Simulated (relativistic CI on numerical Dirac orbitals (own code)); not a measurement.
## One change at a time: Th10+

Base calculation: Dirac-Coulomb-Breit CI, KLI orbitals optimised for each configuration, a model potential for QED, unscaled Slater integrals.

Configurations in the expansion (outside the closed core [Xe] 4f14): 5d10.6s2, 5d10.6s.6p, 5d10.6s.6d, 5d10.6s.5f, 5d10.6s.6f, 5d9.6s2.5f, 5d10.6p.6d, 5d10.6s.6g, 5d10.6s.7s, 5d10.5f.6d, 5d10.6p2, 5d9.5f.6p2, 5d10.5f2, 5d9.5f3, 5d10.5f.6p, 5d9.5f2.6p. Double excitations out of closed p, d and f shells are left out; levels of such configurations are missing from the list, as are those of other unlisted configurations, and high levels can miss mixing partners.

Variants: (1) Breit term removed; (2) non-relativistic limit. Shifts of the energy above 5d10.6s2 1S_0, in cm⁻¹, for the lowest level and the first level of each name with at least 55 % of one term (blank where a level changes its place among those of its configuration and J or its character, or is not in the variant):

```
           Level    Base   Δ(1)     Δ(2)
   5d10.6s2 1S_0       0      0        0
5d10.6s.6p 3P°_0  127986   -820   -23257
5d10.6s.6p 3P°_1  138744   -778   -34015
5d10.6s.6p 3P°_2  220769   +215  -116040
5d10.6s.6p 1P°_1  246975   +209  -106469
5d10.6s.5f 3F°_2  291746  +1376  -160275
5d10.6s.5f 3F°_3  293586  +1458  -162115
5d10.6s.5f 3F°_4  297196  +1683  -165726
5d10.6s.5f 1F°_3  308239  +1600  -167985
   5d10.6p2 3P_0  325937  -1584   -66476
   5d10.6p2 3P_1  402845   -587  -143384
   5d10.6p2 1D_2  402886   -466  -144321
 5d10.5f.6p 3G_3  457483   +592         
 5d10.6s.6d 3D_1  469750   +594  -120862
 5d10.6s.6d 3D_3  486461   +848  -137572
   5d10.6p2 1S_0  521064   +462  -225448
 5d10.5f.6p 3G_5  554988  +1920  -282930
 5d10.5f.6p 3D_2  555401  +1593  -275572
 5d10.5f.6p 3D_1  560129  +1592  -280301
 5d10.5f.6p 1G_4  562496  +1806  -283739
 5d10.5f.6p 1D_2  578314  +1796  -294450
 5d10.6s.7s 3S_1  583789   +579   -73222
```

At this charge transitions that keep the count of f electrons are usually good to a few per cent. Levels and lines within the n = 5 or 6 shells can be off by up to 10 % or somewhat more, and those that change n by about 2 %, since core polarisation is missing. Levels that differ in their count of f electrons can be misplaced by several ten thousand cm⁻¹, since the correlation energy of f electrons is missing or only estimated; rates across such gaps can be off by orders of magnitude.

Ionisation energy from one configuration of each of the two ions, the ground ones as tabulated or assumed: base 164.764 eV; Breit term removed 164.889 eV. The NIST ASD value (theoretical) is 165 ± 2.4 eV.

LS names give the leading component of a level, which can be under half, so a name can repeat, a term be missing and a line seem to break the LS rules.

Cost: 3 timed runs behind this took 1.1 to 1.8 s of wall time each, on one thread of Intel Xeon 6975P-C (Granite Rapids). The hosts were shared with other jobs.
